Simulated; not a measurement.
**Question.** Name a neutral molecule of C, Ga, O and H with LUMO energy (B3LYP/def2-TZVPP) between -1.95 and -1.65 eV and HOMO–LUMO gap (PBE0/def2-TZVPP) between 5.00 and 5.30 eV (PBE0-D4/def2-TZVP geometry).

**Answer.** `CCO[C](C)(C)[GaH2]` (-1.74 eV, 5.04 eV); `C[C](=O)[GaH2]` (-1.70 eV, 5.18 eV); `C=C[O][GaH2]` (-1.80 eV, 5.15 eV); `C/C(O)=[CH]/[GaH2]` (-1.87 eV, 5.26 eV). Other molecules can fit too; these were computed, each in one conformer that needn't be the lowest.

B3LYP here is the variant with VWN-RPA as its local correlation; programs differ in this.

Wall-clock times of runs on species here: PBE0-D4/def2-TZVP vibrational analysis (2 runs), 2.3 to 2.6 min each. They ran on 2 threads of Arm Neoverse V2. Shared hosts; development build.
